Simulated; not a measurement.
Results of a calculation; reference values are marked as such.
Dispersion coefficients C6 (hartree bohr^6) between ground-configuration atoms and ions, from the Casimir-Polder integral (3/pi) of alpha_A(iw) alpha_B(iw). Code: a radial shooting solver on a logarithmic mesh with Libxc functionals. Model: non-relativistic Kohn-Sham, exchange-only LDA, spin-unpolarised, spherical densities, point nucleus. Response by self-consistent Sternheimer equations with the Hartree and adiabatic exchange-only LDA kernel. For heavy and open-shell atoms this level of theory can miss by tens of per cent.

C6     Db2+    Cm+   Co3+     Ir    Er     Sn
Db2+  325.8
Cm+   688.1   1546
Co3+  31.60  56.03  4.739
Ir    514.1   1118  45.31  824.1
Er    914.7   2146  66.13   1513  3080
Sn    516.5   1131  44.21  831.5  1536  840.2

Static polarisabilities (bohr^3): Db2+ ([Rn] 5f14 6d2 7s1) 41.02, Cm+ ([Rn] 5f7 7s2) 113.9, Co3+ ([Ar] 3d6) 1.949, Ir ([Xe] 4f14 5d7 6s2) 72.08, Er ([Xe] 4f12 6s2) 193.6, Sn ([Kr] 4d10 5s2 5p2) 74.01. The combination rule 2 Ca Cb / ((alpha_b/alpha_a) Ca + (alpha_a/alpha_b) Cb) gives 689.2 for Db2+-Cm+, against 688.1 from the integral.

Cost: 6 timed runs behind this took 0.37 to 1.4 s of wall time each (median 0.95 s), on one thread (processor not recorded).
